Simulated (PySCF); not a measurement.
Precursor series Hf CH3-Br. Isolated molecules, 0 K electronic values unless said otherwise. One relaxed conformer stands for each flexible species; it need not be the lowest.

Calculation: PBE-D3(BJ)/def2-TZVP // r2SCAN-D4/def2-SVP (PySCF 2.14.0). All candidates: neutral, multiplicity 1. 

```yaml
HOMO: -7.25 eV
HOMO–LUMO gap: 4.42 eV
LUMO: -2.83 eV
```

Problem. Which member has these values?
A. [Hf(CH3)(Br)3]
B. [Hf(CH3)3(Br)]
C. [Hf(Br)4]
D. [Hf(CH3)4]

Solution. A, [Hf(CH3)(Br)3]. The others give [Hf(Br)4]: -7.65 eV, 4.48 eV, -3.17 eV; [Hf(CH3)3(Br)]: -6.47 eV, 4.40 eV, -2.06 eV; [Hf(CH3)4]: -6.07 eV, 4.68 eV, -1.38 eV
